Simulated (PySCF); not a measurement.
Isomers of C9H5N.

All values: PBE0/def2-SVPD (PySCF) at GFN2-xTB geometries, gas phase, one conformer each. Core orbitals are frozen in the response; Δα² is half the sum of the squared differences of the principal polarisabilities.

(1) Rank by polarisability anisotropy Δα, lowest first.
A. `c1c(nccc1C#C)C#C`
B. `C#Cc1ccc(C#N)cc1`
C. `C#Cc1ccccc1C#N`
D. `c1c(cc(C#N)cc1)C#C`

Answers

(1) C (12.10 Å³), D (13.27 Å³), A (14.48 Å³), B (17.60 Å³).

All values together:

```json
{"SMILES": "C#Cc1ccnc(C#C)c1", "μ (D)": "2.10", "HOMO (eV)": "-7.38", "LUMO (eV)": "-1.88", "α (Å³)": "16.92", "Δα (Å³)": "14.48"}
{"SMILES": "C#Cc1ccc(C#N)cc1", "μ (D)": "4.33", "HOMO (eV)": "-7.45", "LUMO (eV)": "-2.17", "α (Å³)": "16.81", "Δα (Å³)": "17.60"}
{"SMILES": "C#Cc1cccc(C#N)c1", "μ (D)": "4.41", "HOMO (eV)": "-7.52", "LUMO (eV)": "-1.91", "α (Å³)": "16.30", "Δα (Å³)": "13.27"}
{"SMILES": "C#Cc1ccccc1C#N", "μ (D)": "4.53", "HOMO (eV)": "-7.45", "LUMO (eV)": "-1.98", "α (Å³)": "16.01", "Δα (Å³)": "12.10"}
```

Time and hardware: 4 timed runs behind this (TDDFT PBE0/def2-SVPD; inputs of 15 atoms) needed 57 s to 2.1 min of wall time each, on one thread of various Arm Neoverse and Intel Xeon processors (where recorded). Some hosts were shared, so the times are rough.
